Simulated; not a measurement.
Reactions of C4H8O (`CCCC=O`).

Program: an electronic-structure code. Geometries: PBE0-D4/def2-TZVP. ΔE: electronic, gas phase. CCSD(T)/CBS adds triple-zeta CCSD(T) − MP2 to the extrapolated MP2 energy (def2 sets, frozen cores). This one scheme is used for every species, atoms too. For atomizations the MP2-based limit and the directly extrapolated one differ by several kJ/mol either way, and by 10 to 25 for some Ge, Se and Sn compounds, so smaller differences from it don't rank the levels. DFT in def2-TZVPP. No spin–orbit coupling; open shells (•) take unrestricted orbitals. Spin–orbit coupling would lower the free atoms: a little for C, O. For Br, Ge, Se outer-core shells are correlated without core-valence functions, so the limit isn't a true one: a few kJ/mol of doubt a bond, and 10 to 20 or more in all where bonds break to atoms. Scalar relativity is left out up to krypton. Each species was taken in one conformer, which may not be the lowest.

| reaction | CCSD/CBS(def2) (kJ/mol) | ωB97X-V (kJ/mol) | PBE-D4 (kJ/mol) | B2PLYP (kJ/mol) | CCSD(T)/CBS(def2) (kJ/mol) |
| --- | --- | --- | --- | --- | --- |
| `CCCC=O` + HBr → `O=CCBr` + `CC` | 25 | 26 | 20 | 20 | 24 |
| `CCCC=O` → 4 C• + 8 H• + O• | 5221 | 5304 | 5425 | 5254 | 5294 |
| `CCCC=O` + `[ZnH2]` → `CC[CH2][ZnH]` + `C=O` | 23 | 32 | 26 | 25 | 21 |
| `CCCC=O` + `CNC` → `CN(C)C=O` + `CCC` | -70 | -78 | -88 | -81 | -73 |
| `CCCC=O` + `B[SiH2]C` → `B[SiH](C)CC` + `CC=O` | -26 | -25 | -30 | -26 | -28 |
| `CCCC=O` + `OC1=CN1` → `CC1=C(O)N1` + `CCC=O` | -21 | -21 | -26 | -25 | -21 |
| `CCCC=O` + HBr → `O=CCCBr` + CH₄ | 10 | 11 | 6 | 7 | 8 |
| `CCCC=O` + `B[SeH]` → `B[Se]C=O` + `CCC` | 2 | 2 | -17 | -9 | -3 |
| `CCCC=O` + `[OH][GeH2][SH]` → `C[O][GeH2][SH]` + `CCC=O` | 58 | 53 | 53 | 53 | 58 |
| `CCCC=O` + `B[SiH2]O` → `B[SiH2]OCC` + `CC=O` | 42 | 37 | 37 | 37 | 43 |

Largest T1 diagnostic: 0.016, for `[ZnH2]`.

Wall times of runs on species here (2 to 16 atoms): PBE-D4/def2-TZVPP single point (24 runs), 0.3 to 7.5 s each on 2 to 4 threads; wB97X-V/def2-TZVPP single point (24 runs), 0.75 to 16 s each on 2 to 4 threads; PBE0-D4/def2-TZVP relaxation (24 runs), 0.85 s to 4.2 min each on 2 to 4 threads, plus one NVIDIA H100 GPU for one of the runs; PBE0-D4/def2-TZVP vibrational analysis (20 runs), 1.7 s to 3.8 min each on 2 to 4 threads. They ran on various AMD EPYC, Arm Neoverse and Intel Xeon processors (where recorded). Some hosts and some GPUs were shared, so the times are rough. The program was a development build.
